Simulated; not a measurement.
Reaction (redistribution): `BN[SiH2]C` + `C[Si](Cl)(Cl)C#N` → `BN[SiH2]Cl` + `C[Si](C)(Cl)C#N`

Computed with an electronic-structure code on PBE0-D4/def2-TZVP structures; ΔE is electronic, products minus reactants. CCSD(T)/CBS adds triple-zeta CCSD(T) − MP2 to the extrapolated MP2 energy (def2 sets, frozen cores). This one scheme is used for every species. Functionals use def2-TZVPP. Each species was taken in one conformer, which may not be the lowest.

`BN[SiH2]C`:

```xyz
12

B     1.199    0.421    1.800
N     0.380   -0.420    1.041
Si    0.249   -0.460   -0.703
C    -1.361    0.274   -1.292
H     1.176    0.353    2.997
H     1.913    1.200    1.236
H    -0.206   -1.063    1.555
H     0.329   -1.879   -1.146
H     1.407    0.298   -1.236
H    -1.430    0.220   -2.382
H    -2.215   -0.265   -0.875
H    -1.440    1.322   -0.994
```

`C[Si](Cl)(Cl)C#N`:

Cartesian coordinates in Å:
```
C -0.397 0.997 0.701
Si -0.136 -0.651 -0.069
Cl 0.473 -2.031 1.293
Cl -1.806 -1.313 -1.019
C 1.192 -0.552 -1.347
N 2.025 -0.448 -2.135
H 0.525 1.338 1.177
H -1.183 0.938 1.457
H -0.693 1.722 -0.060
```

`BN[SiH2]Cl`:

```xyz
9

B     0.060   -0.488    1.503
N    -0.107    0.457    0.480
Si    0.138    0.170   -1.208
Cl   -1.655    0.074   -2.209
H     0.411   -1.595    1.212
H    -0.145   -0.173    2.639
H    -0.416    1.381    0.750
H     0.884    1.297   -1.809
H     0.830   -1.124   -1.357
```

`C[Si](C)(Cl)C#N`:

```xyz
12

C     0.115    1.217   -1.139
Si   -0.220   -0.356   -0.225
C    -0.458   -0.162    1.598
Cl   -1.842   -1.310   -1.045
C     1.226   -1.491   -0.494
N     2.146   -2.168   -0.643
H    -0.726    1.905   -1.027
H     0.264    1.023   -2.202
H     1.014    1.699   -0.746
H    -0.630   -1.130    2.072
H    -1.317    0.481    1.801
H     0.429    0.291    2.050
```

| level | ΔE (eV) |
| --- | --- |
| BHLYP | -0.22 |
| RPA@PBE/def2-TZVPP | -0.18 |

What does CCSD(T)/CBS give? (Best estimate.)

Computed: -0.20 eV. The listed levels differ from it by -0.02, 0.02 eV.

Largest T1 diagnostic among the species: 0.012.

From BLYP to BHLYP (50 % exact exchange), in def2-TZVPP and without D4, ΔE moves by −0.04 eV. At CCSD(T), def2-SVP lies +0.05 eV from the extrapolated value and def2-TZVPP +0.01 eV.

CCSD(T)/CBS has its own doubt, a few kJ/mol and more with outer-core shells, so smaller differences from it don't rank the levels.

Wall times of runs on species here (9 to 12 atoms): PBE0-D4/def2-TZVPP single point (4 runs), 1.8 to 5.5 s each on 2 to 4 threads; CCSD(T)/def2-SVP single point (4 runs), 1.6 to 8 s each on 2 to 4 threads; CCSD(T)/def2-TZVPP single point (4 runs), 3.6 s to 5.4 min each on 2 to 4 threads, plus one NVIDIA H100 GPU for 2 of the runs; PBE0-D4/def2-TZVP relaxation (4 runs), 8.5 to 37 s each on 2 to 4 threads, plus one NVIDIA H100 GPU for one of the runs; PBE0-D4/def2-TZVP vibrational analysis (4 runs), 60 s to 4.1 min each on 2 to 4 threads, plus one NVIDIA H100 GPU for one of the runs. They ran on AMD EPYC 7R13 or Arm Neoverse V2 (where recorded). Some hosts and some GPUs were shared with other jobs. The program was a development build.
